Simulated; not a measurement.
**Molecular dynamics of C3H11BSi**

Input file:

```yaml
crystal:
  periodic: [false, false, false]
  atoms:
    - { symbol: B, position_ang: [0.464593, 1.364055, 1.643213] }
    - { symbol: C, position_ang: [0.45559, 1.675974, 0.139511] }
    - { symbol: Si, position_ang: [1.052033, 0.055486, -0.693429] }
    - { symbol: C, position_ang: [-0.043578, -1.419663, -0.251522] }
    - { symbol: C, position_ang: [-1.554871, -1.178935, -0.530672] }
    - { symbol: H, position_ang: [1.45148, 1.494366, 2.280725] }
    - { symbol: H, position_ang: [-0.487928, 0.903124, 2.170154] }
    - { symbol: H, position_ang: [-0.539679, 1.896901, -0.285239] }
    - { symbol: H, position_ang: [1.175272, 2.452359, -0.177446] }
    - { symbol: H, position_ang: [1.013793, 0.281667, -2.133693] }
    - { symbol: H, position_ang: [2.429179, -0.21464, -0.303385] }
    - { symbol: H, position_ang: [0.296003, -2.300482, -0.830331] }
    - { symbol: H, position_ang: [0.088443, -1.675234, 0.817206] }
    - { symbol: H, position_ang: [-1.941584, -0.338863, 0.077803] }
    - { symbol: H, position_ang: [-2.149332, -2.078915, -0.281282] }
    - { symbol: H, position_ang: [-1.732513, -0.9399, -1.597013] }
basis:
  gaussian: { orbitals: STO-3G }
hamiltonian:
  xc: pbe
  dispersion: d4
md:
  timestep: 0.5
  n_steps: 100
  ensemble: nve_milne
  temperature: 1000.0
  initial_velocities: maxwell_boltzmann
  seed: 344821
scf:
  lower_state_search: "off"
```

Command:

```bash
$ dft run input.yaml --threads 1 --pin off --max-ram 2048MiB --backend cpu --events-out ev --progress --plain --runs-dir out
```

It starts from a relaxed structure.

Output, in part (step lines, the closing report, with atoms numbered from 0):

```
md step     0: t =     0.00 fs  T =  1000.0 K  F+E_penalty+E_count = -11696.42160225 eV  E_kin = 1.809640 eV  conserved = -11694.61196227 eV  (13 SCF iters)
[... lines left out ...]
Total energy: -11695.51731447 eV, -429.8023338006 hartree
Atom 0 at     0.597954     1.333710     1.522317 Å, force    -1.372040    -0.329159     1.252944 eV/Å
Atom 1 at     0.339014     1.701112     0.050187 Å, force    -0.634297    -0.136888     2.102637 eV/Å
Atom 2 at     1.117715     0.076883    -0.577461 Å, force    -1.188727    -0.865955     1.323192 eV/Å
Atom 3 at    -0.107313    -1.422870    -0.349236 Å, force     0.609275     1.079072    -0.044402 eV/Å
Atom 4 at    -1.638584    -1.223391    -0.513875 Å, force     1.638956     2.067494    -0.195631 eV/Å
Atom 5 at     1.640007     1.272769     2.092060 Å, force    -0.000217     0.461648    -0.505870 eV/Å
Atom 6 at    -0.333898     0.944263     2.176883 Å, force     0.493551    -0.070386    -0.321003 eV/Å
Atom 7 at    -0.751408     1.748426    -0.211622 Å, force     0.869022     0.027366    -0.002397 eV/Å
Atom 8 at     0.860243     2.626832    -0.176421 Å, force     0.587801     0.206902    -1.094212 eV/Å
Atom 9 at     1.272429     0.475956    -1.900547 Å, force     0.643256    -0.178409    -2.021493 eV/Å
Atom 10 at     2.373111    -0.338088     0.095330 Å, force    -0.419420     0.396516    -0.461188 eV/Å
Atom 11 at     0.233099    -2.095984    -1.116968 Å, force     0.337020    -1.255979    -0.592485 eV/Å
Atom 12 at     0.144147    -1.843322     0.617702 Å, force     0.087894    -0.516131     0.745289 eV/Å
Atom 13 at    -1.851008    -0.239423    -0.076626 Å, force    -0.656484     0.226336     0.195601 eV/Å
Atom 14 at    -2.315978    -1.944263    -0.084127 Å, force    -0.230354    -1.071272     0.429114 eV/Å
Atom 15 at    -1.781810    -1.129119    -1.584223 Å, force    -0.765237    -0.041157    -0.810095 eV/Å
Dipole moment:     0.073813    -0.090418    -0.284204 e Å
```

The steps, from the saved trajectory:

```
time (fs)  T (K)  potential energy less start (eV)  conserved less start (meV/atom)
      0.0   1000                             0.000                             0.00
      1.5    835                             0.299                            -0.02
      3.0    590                             0.742                            -0.01
      4.5    454                             0.988                             0.00
      6.0    349                             1.179                             0.00
      7.5    293                             1.279                            -0.01
      9.0    387                             1.109                            -0.01
     10.5    490                             0.922                            -0.02
     12.0    542                             0.828                            -0.01
     13.5    623                             0.683                             0.00
     15.0    627                             0.675                             0.00
     16.5    533                             0.844                            -0.01
     18.0    500                             0.905                            -0.02
     19.5    563                             0.790                            -0.02
     21.0    466                             0.965                            -0.02
     22.5    315                             1.239                            -0.01
     24.0    330                             1.213                             0.00
     25.5    396                             1.093                             0.00
     27.0    425                             1.040                            -0.01
     28.5    525                             0.859                            -0.01
     30.0    662                             0.612                            -0.01
     31.5    615                             0.696                            -0.01
     33.0    493                             0.917                            -0.01
     34.5    388                             1.107                             0.00
     36.0    296                             1.274                             0.00
     37.5    311                             1.246                            -0.01
     39.0    472                             0.956                            -0.02
     40.5    583                             0.754                            -0.02
     42.0    573                             0.772                            -0.01
     43.5    566                             0.785                            -0.01
     45.0    549                             0.817                             0.00
     46.5    518                             0.871                            -0.01
     48.0    496                             0.912                            -0.01
     49.5    504                             0.897                            -0.01
```

The run went to its last step. The conserved energy stayed within 0.045 meV per atom of its start (net change -0.002 meV per atom), so the integration is sound. A run of 0.05 ps of so small a system gives no equilibrium averages. Limits of this set-up: minimal basis.

The same pairs are bonded in the first frame and the last. Pairs count as bonded within 1.25 times the sum of covalent radii (0.12 Å more for H–H).

Last frame:

```xyz
16
Properties=species:S:1:pos:R:3
B 0.598 1.334 1.522
C 0.339 1.701 0.050
Si 1.118 0.077 -0.578
C -0.107 -1.423 -0.349
C -1.639 -1.223 -0.514
H 1.640 1.273 2.092
H -0.334 0.944 2.177
H -0.751 1.748 -0.212
H 0.860 2.627 -0.176
H 1.272 0.476 -1.901
H 2.373 -0.338 0.095
H 0.233 -2.096 -1.117
H 0.144 -1.843 0.618
H -1.851 -0.239 -0.077
H -2.316 -1.944 -0.084
H -1.782 -1.129 -1.584
```

The run took 3.2 min on 1 CPU thread of a shared host.
